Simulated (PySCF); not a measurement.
Species: C5H7O2P.
SMILES with atom numbers: `[CH2:1]=[CH:2][P@:3](=[O:4])([OH:5])[C:6]#[C:7][CH3:8]` (hydrogens: H9, H10 on C1; H11 on C2; H12 on O5; H13, H14, H15 on C8)

The same species was optimised twice, with GFN2-xTB and with PBE0-D3(BJ)/def2-SVP (PySCF), and the same property calculations (PySCF, gas phase) were run on both structures.

```tsv
coordinate	GFN2-xTB	PBE0-D3(BJ)/def2-SVP	change
P3=O4 (Å)	1.466	1.487	+0.021
C2–P3 (Å)	1.809	1.792	-0.017
C1=C2 (Å)	1.320	1.334	+0.014
C6≡C7 (Å)	1.203	1.216	+0.013
P3–O5 (Å)	1.616	1.627	+0.011
P3–C6 (Å)	1.771	1.761	-0.010
C7–C8 (Å)	1.442	1.449	+0.007
O4–P3–O5 (°)	111.8	114.1	+2.3
C2–P3–O4 (°)	116.8	115.2	-1.6
C6–C7–C8 (°)	178.9	179.8	+0.9
C2–P3–C6 (°)	104.2	105.0	+0.8
O4–P3–C6 (°)	115.4	114.8	-0.6
O5–P3–C6 (°)	103.7	103.2	-0.5
P3–C6–C7 (°)	175.8	176.2	+0.4
C2–P3–O5 (°)	103.4	103.1	-0.3
C1–C2–P3–O4 (°)	-8	-5	+3
```

Rotational constants: A = 2703, B = 1021, C = 898.3 MHz (GFN2-xTB) against A = 2719, B = 1007, C = 895.8 MHz (PBE0-D3(BJ)/def2-SVP). Point groups within 0.08 Å: C1 and C1.

On the GFN2-xTB structure: isotropic polarisability (au) 88.8 [CAM-B3LYP/def2-SVPD]; HOMO (eV) -9.34 [CAM-B3LYP/def2-SVPD]; LUMO (eV) 0.12 [CAM-B3LYP/def2-SVPD]; dipole (D) 3.48 [CAM-B3LYP/def2-SVPD]; HOMO (eV) -7.92 [PBE0/pcSseg-1]; LUMO (eV) -0.92 [PBE0/pcSseg-1]; dipole (D) 3.24 [PBE0/pcSseg-1]; GIAO shielding of C1 (ppm) 46.6 [PBE0/pcSseg-1]; GIAO shielding of C2 (ppm) 45.9 [PBE0/pcSseg-1]; GIAO shielding of P3 (ppm) 323.7 [PBE0/pcSseg-1]; GIAO shielding of O4 (ppm) 192.8 [PBE0/pcSseg-1]; GIAO shielding of O5 (ppm) 216.7 [PBE0/pcSseg-1]; GIAO shielding of C6 (ppm) 104.9 [PBE0/pcSseg-1]; GIAO shielding of C7 (ppm) 81.7 [PBE0/pcSseg-1]; GIAO shielding of C8 (ppm) 181.8 [PBE0/pcSseg-1].

Problem. What do these properties become on the PBE0-D3(BJ)/def2-SVP structure?

Solution. 
| property | level | on GFN2-xTB | on PBE0-D3(BJ)/def2-SVP | change |
| --- | --- | --- | --- | --- |
| isotropic polarisability (au) | CAM-B3LYP/def2-SVPD | 88.8 | 90.7 | +1.9 |
| HOMO (eV) | CAM-B3LYP/def2-SVPD | -9.34 | -9.27 | +0.07 |
| LUMO (eV) | CAM-B3LYP/def2-SVPD | 0.12 | 0.01 | -0.11 |
| dipole (D) | CAM-B3LYP/def2-SVPD | 3.48 | 3.54 | +0.06 |
| energy, GFN2-xTB geometry as zero (kcal/mol) | CAM-B3LYP/def2-SVPD | 0.0 | -1.5 | -1.5 |
| HOMO (eV) | PBE0/pcSseg-1 | -7.92 | -7.84 | +0.08 |
| LUMO (eV) | PBE0/pcSseg-1 | -0.92 | -1.03 | -0.11 |
| dipole (D) | PBE0/pcSseg-1 | 3.24 | 3.28 | +0.04 |
| energy, GFN2-xTB geometry as zero (kcal/mol) | PBE0/pcSseg-1 | 0.0 | -1.1 | -1.1 |
| GIAO shielding of C1 (ppm) | PBE0/pcSseg-1 | 46.6 | 41.0 | -5.6 |
| GIAO shielding of C2 (ppm) | PBE0/pcSseg-1 | 45.9 | 45.0 | -0.9 |
| GIAO shielding of P3 (ppm) | PBE0/pcSseg-1 | 323.7 | 319.7 | -4.0 |
| GIAO shielding of O4 (ppm) | PBE0/pcSseg-1 | 192.8 | 185.2 | -7.6 |
| GIAO shielding of O5 (ppm) | PBE0/pcSseg-1 | 216.7 | 214.2 | -2.5 |
| GIAO shielding of C6 (ppm) | PBE0/pcSseg-1 | 104.9 | 104.3 | -0.6 |
| GIAO shielding of C7 (ppm) | PBE0/pcSseg-1 | 81.7 | 79.7 | -2.0 |
| GIAO shielding of C8 (ppm) | PBE0/pcSseg-1 | 181.8 | 179.3 | -2.5 |

The heavy atoms differ by 0.028 Å rms after alignment. Among bonds between heavy atoms P3=O4 changes most (+0.021 Å). Changes are differences of the printed values. Neither structure is proved a minimum here.

Shape of the structure used: `[CH2:1]=[CH:2][P@:3](=[O:4])([OH:5])[C:6]#[C:7][CH3:8]`: C1–C2–P3–O4 -5°, H–O5–P3–C2 137°.

Wall times with 15 atoms in the input: PBE0/pcSseg-1 NMR shielding (2 runs), 20 to 23 s each; PBE0-D3(BJ)/def2-SVP geometry optimisation, 38 s; TDDFT CAM-B3LYP/def2-SVPD (2 runs), 2.1 to 6.3 min each. They ran on one thread of Arm Neoverse V1 (where recorded). The times give a sense of scale, and aren't a controlled comparison. Some hosts were shared, so the times are rough.
